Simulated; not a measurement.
Gas-phase electronic energies from the program, PBE0-D4/def2-TZVP geometries. CCSD(T)/CBS adds triple-zeta CCSD(T) − MP2 to the extrapolated MP2 energy (def2 sets, frozen cores). Functionals use def2-TZVPP. For Ge outer-core shells are correlated without core-valence functions, which leaves a few kJ/mol of doubt a bond. Scalar relativity is left out up to krypton. Each species was taken in one conformer, which may not be the lowest.

Reaction (formal exchange of groups at a Ge–B bond): `CN[BH][GeH3]` + `[GeH3][SiH2][GeH2][GeH3]` → `[GeH3][GeH2][SiH2][GeH2][GeH3]` + `BNC`

```csv
level,ΔE (kJ/mol)
PBE,-39.9
SCS-MP2/def2-TZVPP,-48.4
```

(1) What does CCSD(T)/CBS give? (An estimate is asked.)

Largest T1 diagnostic among the species: 0.013.

Answers

(1) The calculation gave: -45.3 kJ/mol. The listed levels differ from it by 5.4, -3.1 kJ/mol.

The D4 term adds −6.6 kJ/mol with B3LYP and −4.1 kJ/mol with PBE0; it sums over pairs of atoms, weighted by their polarisabilities, and B3LYP, whose exchange is more repulsive, gets the larger term.

B3LYP here is the variant with VWN-RPA as its local correlation; programs differ in this.

CCSD(T)/CBS has its own doubt, a few kJ/mol and more with outer-core shells, so smaller differences from it don't rank the levels.

Wall-clock times of runs on species here: PBE0-D4/def2-TZVP vibrational analysis (2 runs), 28 s to 5.2 min each. They ran on 3 to 4 threads of Arm Neoverse V2 (where recorded), plus one NVIDIA H100 GPU for one of the runs. Some shared hosts and GPUs; development build.
